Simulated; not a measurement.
Results of a calculation; reference values are marked as such.
The francium ion Fr42+, 45 electrons, occupied as [Kr] 4d8.75 5p0.25 (fractional occupations, a model configuration). Level of theory: Dirac Kohn-Sham, exchange-only LDA, spin-unpolarised, spherical densities, finite nucleus; open shells fill j = l - 1/2 first; Fermi nuclear charge, rms radius 5.6951 fm (a radial shooting solver on a logarithmic mesh with Libxc functionals).

Radial electron density D(r) = 4 pi r^2 rho(r):

r (bohr)  D(r) (e/bohr)
0.001417          27.25
0.001831          37.72
0.002346          50.62
0.00303           66.78
0.003914          85.09
0.005056          103.8
0.006531          119.8
0.008437          129.6
0.0109            130.4
0.01408           123.5
0.01819           116.3
0.02349           119.8
0.03035           139.0
0.03889           160.9
0.05023           164.4
0.06489           144.6
0.08382           133.4
0.1083            149.2
0.1399            146.8
0.1807            97.70
0.2334            64.69
0.3015            71.54
0.3894            55.84
0.499             21.13
0.6446            3.547
0.8327           0.3350
1.076           0.01800
1.389         0.0002767

D(r) has 4 maxima, at r = 0.00982, 0.0456, 0.123, 0.311 bohr, and minima at 0.0195, 0.0812, 0.241 bohr, inside which lie 2.05, 11.06, 29.19 electrons.

Cost: the run behind this took 0.12 s (wall time) on one thread (processor not recorded).
